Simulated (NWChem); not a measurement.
|  | SMILES | formula | geometry optimised at |
|---|---|---|---|
| A | CN(C)C=O | C3H7NO | PBE0/def2-SVP |
| B | [F][Cs] | CsF | PBE0-D3(BJ)/def2-TZVP |
| C | [CH]F | CHF, singlet | PBE0-D3(BJ)/def2-TZVP |
| D | [K][I] | KI | PBE0/def2-SVP |

Q: Rank by dipole moment, lowest first, as NWChem gives it at B3LYP/def2-SVP; def2 core potentials past Kr. Flexible species stand in one conformer each, which need not be the lowest.

A: C (1.50 D), A (3.73 D), B (7.50 D), D (10.82 D)
